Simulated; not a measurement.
Reactions of C3H10FInSi, SMILES `CC(F)[SiH2][CH2][InH2]`.

Computed with an electronic-structure code on PBE0-D4/def2-TZVP structures; ΔE is electronic, products minus reactants. CCSD(T)/CBS is the MP2 limit (def2-TZVPP, def2-QZVPP) plus CCSD(T) − MP2 in def2-TZVPP, frozen cores. This one scheme is used for every species, atoms too. Functionals use def2-TZVPP. B3LYP here is the variant with VWN-RPA as its local correlation; programs differ in this. Open shells (•) are unrestricted, without spin–orbit coupling. Spin–orbit coupling would lower the free atoms: a little for C, F, Si; strongly for In. def2 core potentials past Kr. For In outer-core shells are correlated without core-valence functions, so the limit isn't a true one: a few kJ/mol of doubt a bond, and 10 to 20 or more in all where bonds break to atoms. Each species was taken in one conformer, which may not be the lowest. Close contacts that the SMILES don't draw, and that count in the energies: In···F 2.49 Å in `CC(F)[SiH2][CH2][InH2]`.

```json
{"reaction": "`CC(F)[SiH2][CH2][InH2]` + SiH₄ → `CC(F)[SiH2][SiH3]` + `[CH3][InH2]`", "B3LYP-D4 (eV)": "0.41", "HF/CBS(def2) (eV)": "0.40", "r2SCAN-D4 (eV)": "0.44", "PBE0-D4 (eV)": "0.33"}
{"reaction": "`CC(F)[SiH2][CH2][InH2]` + H–F → `CC(F)[SiH2]F` + `[CH3][InH2]`", "B3LYP-D4 (eV)": "-0.96", "HF/CBS(def2) (eV)": "-1.33", "r2SCAN-D4 (eV)": "-0.90", "PBE0-D4 (eV)": "-0.84"}
{"reaction": "`CC(F)[SiH2][CH2][InH2]` + H₂ → `[SiH3][CH2][InH2]` + `CCF`", "B3LYP-D4 (eV)": "-0.10", "HF/CBS(def2) (eV)": "-0.54", "r2SCAN-D4 (eV)": "-0.03", "PBE0-D4 (eV)": "-0.13"}
{"reaction": "`CC(F)[SiH2][CH2][InH2]` + `C=O` → `O=C[SiH2][CH2][InH2]` + `CCF`", "B3LYP-D4 (eV)": "0.22", "HF/CBS(def2) (eV)": "0.07", "r2SCAN-D4 (eV)": "0.24", "PBE0-D4 (eV)": "0.19"}
{"reaction": "`CC(F)[SiH2][CH2][InH2]` + BH₃ → `B[SiH2][CH2][InH2]` + `CCF`", "B3LYP-D4 (eV)": "0.31", "HF/CBS(def2) (eV)": "0.25", "r2SCAN-D4 (eV)": "0.27", "PBE0-D4 (eV)": "0.19"}
{"reaction": "`CC(F)[SiH2][CH2][InH2]` + `C#CO` → `C#COC(C)F` + `[SiH3][CH2][InH2]`", "B3LYP-D4 (eV)": "0.53", "HF/CBS(def2) (eV)": "0.26", "r2SCAN-D4 (eV)": "0.53", "PBE0-D4 (eV)": "0.52"}
{"reaction": "`CC(F)[SiH2][CH2][InH2]` + `OCF` → `CC(F)OCF` + `[SiH3][CH2][InH2]`", "B3LYP-D4 (eV)": "0.40", "HF/CBS(def2) (eV)": "0.12", "r2SCAN-D4 (eV)": "0.40", "PBE0-D4 (eV)": "0.39"}
{"reaction": "`CC(F)[SiH2][CH2][InH2]` + H₂ → `CC(F)[SiH3]` + `[CH3][InH2]`", "B3LYP-D4 (eV)": "0.23", "HF/CBS(def2) (eV)": "-0.13", "r2SCAN-D4 (eV)": "0.32", "PBE0-D4 (eV)": "0.24"}
{"reaction": "`CC(F)[SiH2][CH2][InH2]` + NH₃ → `CC(F)[SiH2]N` + `[CH3][InH2]`", "B3LYP-D4 (eV)": "-0.06", "HF/CBS(def2) (eV)": "-0.30", "r2SCAN-D4 (eV)": "0.01", "PBE0-D4 (eV)": "-0.01"}
{"reaction": "`CC(F)[SiH2][CH2][InH2]` → 3 C• + F• + 10 H• + In• + Si•", "B3LYP-D4 (eV)": "56.06", "HF/CBS(def2) (eV)": "41.90", "r2SCAN-D4 (eV)": "56.38", "PBE0-D4 (eV)": "56.18"}
```

**Question.** Give the CCSD(T)/CBS values in the same order. (Best estimate.)

**Answer.** Computed: 0.55, -0.77, -0.03, 0.30, 0.32, 0.61, 0.47, 0.37, 0.08, 56.40 eV.

Largest T1 diagnostic: 0.015, for `C=O`.

Wall-clock times of runs on species here (2 to 16 atoms): PBE0-D4/def2-TZVPP single point (20 runs), 0.05 to 4.9 s each on 2 to 4 threads, plus one NVIDIA H100 GPU for 2 of the runs; B3LYP-D4/def2-TZVPP single point (20 runs), 0.1 to 8 s each on 2 to 4 threads, plus one NVIDIA H100 GPU for 2 of the runs; CCSD(T)/def2-QZVPP single point (7 runs), 0.15 to 33 s each on 2 to 4 threads; CCSD(T)/def2-TZVPP single point (20 runs), 0.1 s to 12 min each on 2 to 4 threads, plus one NVIDIA H100 GPU for 2 of the runs; PBE0-D4/def2-TZVP relaxation (20 runs), 0.15 to 96 s each on 2 to 4 threads, plus one NVIDIA H100 GPU for 2 of the runs; MP2/def2-QZVPP single point (13 runs), 4.3 to 36 s each on 2 to 4 threads, plus one NVIDIA H100 GPU for 2 of the runs. They ran on various AMD EPYC and Arm Neoverse processors (where recorded). Some hosts and some GPUs were shared with other jobs. The program was a development build.
